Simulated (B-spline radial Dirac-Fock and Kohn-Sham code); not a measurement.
# Scattering functions of Pu⁴¹⁺

System: the Pu⁴¹⁺ ion, configuration [Kr] 4d10 4f7.

The computed values come from an atomic code on a B-spline grid: Dirac-Fock densities. f₀ is the Fourier transform of the spherical electron density, S the Waller-Hartree incoherent function, and s = sin θ/λ.

| s (Å⁻¹) | f₀ | S |
| --- | --- | --- |
| 0 | 53.000 | 0.000 |
| 0.08 | 52.847 | 0.112 |
| 0.09 | 52.807 | 0.142 |
| 0.11 | 52.712 | 0.212 |
| 0.14 | 52.535 | 0.341 |
| 0.16 | 52.394 | 0.445 |
| 0.2 | 52.057 | 0.690 |
| 0.24 | 51.650 | 0.986 |
| 0.28 | 51.175 | 1.329 |
| 0.34 | 50.342 | 1.926 |
| 0.41 | 49.201 | 2.735 |
| 0.49 | 47.699 | 3.785 |
| 0.59 | 45.575 | 5.241 |
| 0.7 | 43.005 | 6.964 |
| 0.84 | 39.528 | 9.237 |
| 1.01 | 35.250 | 11.976 |
| 1.21 | 30.495 | 15.023 |
| 1.46 | 25.407 | 18.477 |
| 1.75 | 20.952 | 22.030 |
| 2.1 | 17.410 | 25.805 |
| 2.51 | 14.877 | 29.600 |
| 3.02 | 12.705 | 33.407 |
| 3.62 | 10.472 | 36.779 |

f₀ starts at the number of electrons, 53, and has fallen to half at s ≈ 1.41 Å⁻¹. The sum of ⟨r²⟩ over the electrons is 3.242 bohr².
